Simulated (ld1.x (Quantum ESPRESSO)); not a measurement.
Pseudopotential generation for gold: ultrasoft, PBE, fully relativistic.

gold, ultrasoft, made with ld1.x (Quantum ESPRESSO) 7.5 (PBE, fully relativistic). Core [Kr] 4d10 4f14 5s2, reference 5p6 5d9 6s2 6p0. Waves: 6s (bound): rcut 1.80, rcutus 2.15 bohr; 6s channel at 1 Ry: rcut 1.80, rcutus 2.15 bohr; 5p (bound): rcut 1.85, rcutus 2.20 bohr; 6p (bound, empty): rcut 1.85, rcutus 2.20 bohr; 5d (bound): rcut 1.10, rcutus 1.40 bohr; 5d channel at 0.05 Ry: rcut 1.10, rcutus 1.40 bohr. Local part: all-electron potential smoothed inside 1.75 bohr (lloc = -1). Core correction: a·sin(br)/r model core inside 0.80 bohr. Augmentation charge: built from norm-conserving waves at rcut, not smoothed further.

Open shells are filled in proportion to 2j + 1 (rel_dist='average').

All-electron outer shells of the reference configuration (PBE, scalar-relativistic, ld1.x):

```
shell  level (eV)  outermost node (bohr)  outermost maximum (bohr)
   5s     -111.29                   0.48                      0.84
   4f      -84.16                      –                      0.37
   5p      -62.53                   0.52                      0.96
   5d       -8.95                   0.56                      1.20
   6s       -6.66                   1.11                      2.27
   6p       -1.10                   1.31                      3.38
```

(1) Does the generator finish with these settings?

Answers

(1) No. ld1.x (Quantum ESPRESSO) 7.5 stopped with "run_pseudo: Errors in PS-KS equation": the pseudo-atom solver did not find the valence states with the expected number of nodes, which is the usual sign of a ghost state. Before that it printed "Warning: n=2, l=1 expected 0 nodes, found 1".

Cost: the calculation behind this lasted 1.9 s of wall time on one thread (processor not recorded).
